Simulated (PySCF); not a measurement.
CH₆O₂SeSi.
Structure used (PBE0-D3(BJ)/def2-SVP), in Å, numbered top down from 1:
```xyz
11
CH6O2SeSi angstrom
C     -1.5031   -1.1249   -0.6554
O     -0.9887    0.0834   -0.1647
Si     0.4626    0.7608   -0.5675
O      0.6128    2.2153    0.1898
Se     2.0267   -0.7582    0.1169
H     -0.8485   -1.9813   -0.4142
H     -1.6402   -1.0987   -1.7514
H     -2.4855   -1.3015   -0.1931
H      0.5827    1.0472   -2.0187
H      0.7093    2.1883    1.1472
H      3.1124   -0.0567   -0.5851
```

The closed-shell ground state was solved at several levels (PySCF, density fitting, gas phase). The calculation is non-relativistic and has no spin–orbit coupling, an omission that weighs most on selenium.

```tsv
level	basis functions	total energy (Eh)	HOMO (eV)	LUMO (eV)	gap (eV)	dipole (D)
PBE0/6-31G*	104	-2882.3679	-7.07	0.48	7.55	0.60
PBE0/def2-SVP	122	-2882.1657	-7.06	0.30	7.36	0.64
PBE0/def2-TZVP	214	-2882.8010	-7.19	0.03	7.22	0.71
PBE0/cc-pVTZ	251	-2882.8362	-7.18	0.05	7.23	0.64
PBE0/aug-cc-pVDZ	186	-2882.6924	-7.19	-0.42	6.77	0.73
PBE0/pcSseg-0	77	-2879.1545	-7.40	0.25	7.65	0.94
```

(1) What might PBE0/cc-pVDZ (117 basis functions) give for the same quantities?

(2) Over all these levels, which gives the widest orbital gap and which the narrowest?

(3) How much does the basis alone move the frontier levels among the 7 PBE0 rows (the withheld one included)?

(4) How far do the dipole and the HOMO energy spread over the levels?

Results:

(1) Total energy -2882.6662 Eh, HOMO -7.03 eV, LUMO 0.31 eV, gap 7.34 eV, dipole 0.54 D.

(2) PBE0/pcSseg-0 has the widest, 7.65 eV, and PBE0/aug-cc-pVDZ the narrowest, 6.77 eV. From the narrowest to the widest the HOMO moves by -0.21 eV and the LUMO by +0.67 eV.

(3) The HOMO by 0.37 eV and the LUMO by 0.90 eV. By rising basis size (HOMO, LUMO in eV): pcSseg-0 -7.40, 0.25; 6-31G* -7.07, 0.48; cc-pVDZ -7.03, 0.31; def2-SVP -7.06, 0.30; aug-cc-pVDZ -7.19, -0.42; def2-TZVP -7.19, 0.03; cc-pVTZ -7.18, 0.05.

(4) The dipole runs from 0.54 to 0.94 D (mean 0.68 D) and the HOMO from -7.40 to -7.03 eV.

One conformer stands for the species.

Wall time of the runs with 11 atoms in the input: PBE0/pcSseg-0 NMR shielding, 12 s; PBE0/6-31G* NMR shielding, 19 s; PBE0/def2-SVP NMR shielding, 21 s; PBE0/cc-pVDZ NMR shielding, 23 s; PBE0/aug-cc-pVDZ NMR shielding, 44 s; PBE0/def2-TZVP NMR shielding, 50 s; PBE0/cc-pVTZ NMR shielding, 69 s. They ran on one thread of Arm Neoverse N1. Each time covers all that its run computed. The hosts were shared with other jobs, which can slow a run.
